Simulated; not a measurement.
Molecule: difluoroborinic acid, sum formula HBOF₂ (charge 0, singlet). SMILES: OB(F)F

Atoms: B1, F2, F3, O4, H5. Bonds: B1-F2, B1-F3, B1-O4, O4-H5.

Optimised bond lengths (Å) and angles (degrees) at several levels: HF/def2-TZVP with the program; SVWN5/def2-TZVP with the program; PBE/def2-TZVP with the program; r2SCAN/def2-TZVP with the program; B3LYP-D3(BJ)/def2-TZVP with the program; wB97X-V/def2-TZVP with the program; MP2/def2-TZVP with the program.

```csv
coordinate,HF/def2-TZVP,SVWN5/def2-TZVP,PBE/def2-TZVP,r2SCAN/def2-TZVP,B3LYP-D3(BJ)/def2-TZVP,wB97X-V/def2-TZVP,MP2/def2-TZVP
B1-F2,…,1.327,1.342,1.331,1.332,1.334,1.332
B1-F3,…,1.316,1.331,1.320,1.322,1.323,1.322
B1-O4,…,1.343,1.358,1.349,1.348,1.351,1.353
O4-H5,…,0.973,0.971,0.963,0.963,0.962,0.964
F2-B1-F3,118.2,118.3,118.3,118.3,118.2,118.3,118.4
F2-B1-O4,…,122.3,122.4,122.3,122.3,122.2,122.3
F3-B1-O4,…,119.4,119.2,119.4,119.5,119.6,119.3
B1-O4-H5,…,113.6,112.7,113.1,114.1,113.5,112.6
```

Problem. Complete the blanks.

Solution. 
- B1-F2, HF/def2-TZVP: 1.311
- B1-F3, HF/def2-TZVP: 1.302
- B1-O4, HF/def2-TZVP: 1.335
- O4-H5, HF/def2-TZVP: 0.942
- F2-B1-O4, HF/def2-TZVP: 122.0
- F3-B1-O4, HF/def2-TZVP: 119.9
- B1-O4-H5, HF/def2-TZVP: 115.3
